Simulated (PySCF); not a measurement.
An unknown gives this computed stick spectrum. Level of theory: TDDFT CAM-B3LYP/def2-SVPD, vertical, gas phase, core orbitals frozen in the response, def2 core potentials past Kr in PySCF 2.14.0, density-fitted response routines. Geometries: PBE0-D3(BJ)/def2-SVP, one conformer each. Atoms past krypton carry core potentials; spin–orbit coupling is left out. The highest level found (6.89 eV, f 0.049 so far) is left out, since the window may have cut off a degenerate partner.

```
state  E (eV)       f
   S1    6.21   0.042
   S2    6.22   0.038
   S3    6.26  0.0046
   S4    6.58   0.012
   S5    6.63  0.0075
   S6    6.65  0.0009
   S7    6.81   0.786
   S8    6.82   0.764
   S9    6.88   0.025
```

Question: Which structure fits?
A. `[SiH3][Sn]([CH3])([SiH3])[SiH3]`
B. `C[Si](C)([GeH3])C`
C. `[SeH][SiH2]C1CCC1`

Answer: A. Its S1 lies at 6.21 eV; the nearest of the others has S1 at 6.95 eV. S1 is HOMO→LUMO (73%). Löwdin shares by element: HOMO (one of a set within 0.03 eV) silicon 44% or more, tin 29%, hydrogen 5% or more (atoms not listed hold the other 22%); LUMO silicon 39%, tin 21% (atoms not listed hold the other 40%). At the same level the other candidates give, for their lowest levels:
- `C[Si](C)(C)[GeH3]`: 6.95 eV (f 0.081); 7.27 eV (f 0.090 summed over 2 states); 7.78 eV (f 0.316); 8.18 eV (f 0.233 summed over 2 states); 8.35 eV (f 0.354); T1 6.52 eV; HOMO -8.75, LUMO 0.91 eV
- `[SeH][SiH2]C1CCC1`: 5.31 eV (f 0.005); 5.71 eV (f 0.037); 6.81 eV (f 0.012); 7.05 eV (f 0.013); 7.21 eV (f 0.057); T1 4.89 eV; HOMO -8.11, LUMO 0.69 eV

Orbitals of the list HOMO-3 to LUMO+2 that lie within 0.01 eV of each other are written together with a slash and their weights summed (≥ marks a lower bound); for degenerate orbitals outside that list single weights are arbitrary.
Triplets come from the Tamm–Dancoff approximation.

Run times: 3 timed runs behind this (TDDFT CAM-B3LYP/def2-SVPD; inputs of 16 to 17 atoms) took 1.9 to 2.6 min of wall time each, on one thread of AMD EPYC or Intel Xeon at 2.5 GHz (where recorded). Some hosts were shared with other jobs.
